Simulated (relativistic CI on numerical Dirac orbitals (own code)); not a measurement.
Radial Dirac CI calculation of F VI.

Command:

```sh
python run_levels.py task.json out
```

Input:

```
atom F  Z=9  charge=5  electrons=4
nucleus A=19  rms_radius_fm=3.7669
hamiltonian dirac-coulomb  breit=on  qed=on  c_scale=1
orbitals kli  potential=per-configuration
slater_scale 1
correlation none
mixing on
grid step=0.0125 r_max=14.3
scf mixing=0.4 start=green max_iterations=150 tolerance=2e-08 node_fill=0.01
configurations
  [He] 2s2
end
```

Output:

```
SCF 1: [He] 2s2
 iter      energy (Ha)   residual   last orbital (Ha)
    1       -87.617124   8.49e-01     -6.97303
    2       -87.889381   4.89e-01     -6.38029
    3       -88.026136   6.19e-03     -5.67529
    4       -88.026050   3.40e-03     -5.67542
    5       -88.026102   2.57e-05     -5.66906
    6       -88.026102   1.55e-06     -5.66913
    7       -88.026102   1.08e-07     -5.66913
    8       -88.026102   9.53e-10     -5.66913
orbital energies (Ha): 1s -30.8573  2s -5.6691
configuration averages (Ha): Dirac-Coulomb, Breit, QED
  2s2                            -88.026102    0.009953    0.007595
levels: no., configuration, term, J, E (cm-1), weight
   1 2s2                    1S   0                0.0  1.00
lowest total energy -88.008554 Ha
end: converged
```

Against the reference input this run has: node fill of the KLI weights 0.01, nuclear radius 3.7669 fm. The reference run ends at -88.008669 Ha with Breit and QED terms. With a changed speed of light or nuclear radius the levels are not those of the real ion, and the QED model is not rescaled.
